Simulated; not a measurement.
Reactions of `BOC(C)=O`.

Program: an electronic-structure code. Geometries: PBE0-D4/def2-TZVP. ΔE: electronic, gas phase. CCSD(T)/CBS adds triple-zeta CCSD(T) − MP2 to the extrapolated MP2 energy (def2 sets, frozen cores). This one scheme is used for every species. def2 core potentials past Kr. For Ge, Te outer-core shells are correlated without core-valence functions, which leaves a few kJ/mol of doubt a bond. Scalar relativity is left out up to krypton. Each species was taken in one conformer, which may not be the lowest.

| reaction | MP2/CBS(def2) (kcal/mol) |
| --- | --- |
| `BOC(C)=O` + `CN[SiH2]N` → `BN(C)[SiH2]N` + `CC(=O)O` | -8.9 |
| `BOC(C)=O` + GeH₄ → `BO[C](=O)[GeH3]` + CH₄ | 0.2 |
| `BOC(C)=O` → `CBOC=O` | -5.6 |
| `BOC(C)=O` → `BC` + `O=C=O` | 18.6 |
| `BOC(C)=O` + `[SiH3][TeH]` → `CC(=O)[Te][SiH3]` + `BO` | -2.9 |
| `BOC(C)=O` → `B1COCO1` | 9.9 |
| `BOC(C)=O` + `CC1(C)C=N1` → `BC1(C)C=N1` + `COC(C)=O` | 36.2 |
| `BOC(C)=O` → `OC1(O)BC1` | 70.6 |
| `BOC(C)=O` → `BOC1CO1` | 39.2 |
| `BOC(C)=O` + `FC1([SiH3])C=C1` → `BC1(F)C=C1` + `CC(=O)O[SiH3]` | -0.2 |

**Question.** Give the CCSD(T)/CBS values in the same order. (An estimate is asked.)

**Answer.** The calculation gave: -8.3, 0.7, -5.4, 20.6, -0.5, 9.4, 35.5, 71.0, 39.4, 0.3 kcal/mol.

Largest T1 diagnostic: 0.018, for `O=C=O`.

Wall-clock times of runs on species here (3 to 14 atoms): PBE0-D4/def2-TZVP relaxation (22 runs), 0.85 to 71 s each; PBE0-D4/def2-TZVP vibrational analysis (18 runs), 1.7 s to 3.2 min each. They ran on 2 to 4 threads of various AMD EPYC, Arm Neoverse and Intel Xeon processors (where recorded). Some hosts were shared with other jobs. The program was a development build.
